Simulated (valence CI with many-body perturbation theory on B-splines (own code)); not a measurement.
# Level structure of Sg41+

Calculated by configuration interaction combined with many-body perturbation theory (CI+MBPT): five valence electrons over a frozen Dirac-Fock core [Kr] 4d10 4f14, a basis of 9 s, 9 p, 8 d, 6 f, 3 g, 1 h functions for each j, with the one-electron correlation potential Σ1, the two-electron term Σ2, the three-electron term Σ3, Breit, model QED; selected CI, second order for the rest (own B-spline code, finite nucleus).

No measured spectrum was set against this ion. As an estimate, large intervals hold to a few tenths of a per cent, small ones and those within an open d or f shell to about a per cent. The list stops below the first excitations out of the core. The start configuration was taken from a lighter ion of the sequence.

Levels 1 to 9 of 9, with energies above the lowest level, (5s^2 5p1/2^2 5p3/2) J=3/2. "Leading %" is the weight of the configuration and term that name the level; weights of strongly mixed levels are sums over their largest components and can fall short. In the jj column 3d3/2^4 stands for four electrons in 3d with j = 3/2.

```csv
No.,Configuration,Term,J,E (cm⁻¹),Leading %,Second component,Leading jj,g
1,5s2.5p3,2P°,3/2,0,49,27 % 5s2.5p3 2D°,5s^2 5p1/2^2 5p3/2 (100 %),1.342
2,5s2.5p2.5d,2D,3/2,1207300,42,33 % 5s2.5p2.5d 4F,5s^2 5p1/2^2 5d3/2 (100 %),0.789
3,5s2.5p3,4S°,3/2,1437300,55,44 % 5s2.5p3 2D°,5s^2 5p1/2 5p3/2^2 (100 %),1.463
4,5s2.5p3,2D°,5/2,1470300,99,,5s^2 5p1/2 5p3/2^2 (99 %),1.196
5,5s2.5p2.5d,2D,5/2,1508300,35,19 % 5s2.5p2.5d 4D,5s^2 5p1/2^2 5d5/2 (99 %),1.201
6,5s2.5p3,2P°,1/2,1515100,99,,5s^2 5p1/2 5p3/2^2 (99 %),0.659
7,5s.5p4,4P,5/2,2233400,68,29 % 5s.5p4 2D,5s 5p1/2^2 5p3/2^2 (97 %),1.470
8,5s.5p4,2S,1/2,2329900,62,25 % 5s.5p4 4P,5s 5p1/2^2 5p3/2^2 (96 %),2.041
9,5s.5p4,2P,3/2,2337300,48,33 % 5s.5p4 2D,5s 5p1/2^2 5p3/2^2 (94 %),1.186
```

The ionisation energy to 5s2.5p2 3P_0 of the next ion comes out as 1581.8 eV. All 9 levels together are meant to be complete up to 2524100 cm⁻¹.

The run behind this took 1.7 min of wall time on one thread of Intel Xeon 6975P-C (Granite Rapids). The host was shared, so the time is rough.
